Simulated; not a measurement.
Bk3+, configuration [Rn] 5f6.5 6d1.5 (fractional occupations, a model configuration). Calculated with a radial shooting solver on a logarithmic mesh with Libxc functionals: Dirac Kohn-Sham, BLYP, spin-unpolarised, spherical densities, finite nucleus; open shells are shared between the two j in proportion to 2j + 1; Fermi nuclear charge, rms radius 5.82 fm (estimated from 0.836 A^(1/3) + 0.57 fm).

Normalised radial functions P(r) = r R(r) (large component), r in bohr:

r            6p1/2
0.000517    0.0088
0.0008157   0.0130
0.001287    0.0194
0.00203     0.0295
0.003204    0.0456
0.005054    0.0711
0.008039    0.1103
0.01268     0.1592
0.02001     0.1955
0.03157     0.1578
0.04981    -0.0231
0.07859    -0.2500
0.124      -0.1323
0.1956      0.3269
0.3087      0.1023
0.487      -0.5450
0.7745      0.1554
1.222       0.9946
1.928       0.6203
3.042       0.1176
4.799       0.0050
7.572       0.0000

6p1/2: eigenvalue -65.138 eV, 4 radial nodes at r = 0.0477, 0.142, 0.328, 0.730 bohr, <r> = 1.43 bohr, 90 % of the charge inside 2.04 bohr.

The run behind this took 0.18 s (wall time) on one thread (processor not recorded).
